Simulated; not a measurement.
Reactions of CH6ClNSi, SMILES `C[SiH](N)Cl`.

Gas-phase electronic energies from the program, PBE0-D4/def2-TZVP geometries. CBS: MP2 limit from def2 TZ/QZ plus the TZ coupled-cluster correction, frozen cores. This one scheme is used for every species. Functionals use def2-TZVPP. B3LYP here is the variant with VWN-RPA as its local correlation; programs differ in this. No spin–orbit coupling; open shells (•) take unrestricted orbitals. For Br, Ge, Mg, Se outer-core shells are correlated without core-valence functions, which leaves a few kJ/mol of doubt a bond. Scalar relativity is left out up to krypton. Each species was taken in one conformer, which may not be the lowest.

```csv
reaction,CCSD(T)/CBS(def2) (eV)
`C[SiH](N)Cl` + H₂O → `C[SiH](O)Cl` + NH₃,?
`C[SiH](N)Cl` + `[SiH3]`• → `C[Si](N)Cl`• + SiH₄,0.10
`C[SiH](N)Cl` + H₂Se → `C[SiH](N)[SeH]` + HCl,0.47
`C[SiH](N)Cl` + `[OH][Mg][Br]` → `C[SiH](Cl)Br` + `[NH2][Mg][OH]`,?
`C[SiH](N)Cl` + `F[C](F)F`• → `C[Si](N)Cl`• + `FC(F)F`,-0.65
`C[SiH](N)Cl` + `N[SiH](N)F` → `N[Si@H](F)N[Si@@H](N)Cl` + CH₄,-0.75
`C[SiH](N)Cl` + `CN[SiH](N)F` → `N[Si@H](F)N[Si@@H](N)Cl` + `CC`,-1.08
`C[SiH](N)Cl` + `CF` → `C[SiH](Cl)CF` + NH₃,?
`C[SiH](N)Cl` + `C=N` → `C=N[SiH](N)Cl` + CH₄,-0.49
`C[SiH](N)Cl` + `C[O][GeH2][OH]` → `C[Si](N)(O)Cl` + `C[O][GeH3]`,-0.78
```

Problem. Fill in the missing values. (An estimate is asked.)

Solution. The calculation gave: `C[SiH](N)Cl` + H₂O → `C[SiH](O)Cl` + NH₃: -0.41 eV; `C[SiH](N)Cl` + `[OH][Mg][Br]` → `C[SiH](Cl)Br` + `[NH2][Mg][OH]`: +1.22 eV; `C[SiH](N)Cl` + `CF` → `C[SiH](Cl)CF` + NH₃: +0.82 eV.

Largest T1 diagnostic: 0.015, for `[SiH3]`•.

Wall-clock times of runs on species here (2 to 14 atoms): PBE0-D4/def2-TZVPP single point (27 runs), 0.2 to 8.1 s each on 2 to 4 threads, plus one NVIDIA H100 GPU for one of the runs; PBE0-D4/def2-TZVP vibrational analysis (24 runs), 0.8 s to 2.9 min each on 2 to 4 threads, plus one NVIDIA H100 GPU for one of the runs. They ran on various AMD EPYC, Arm Neoverse and Intel Xeon processors (where recorded). Some hosts and some GPUs were shared, so the times are rough. The program was a development build.
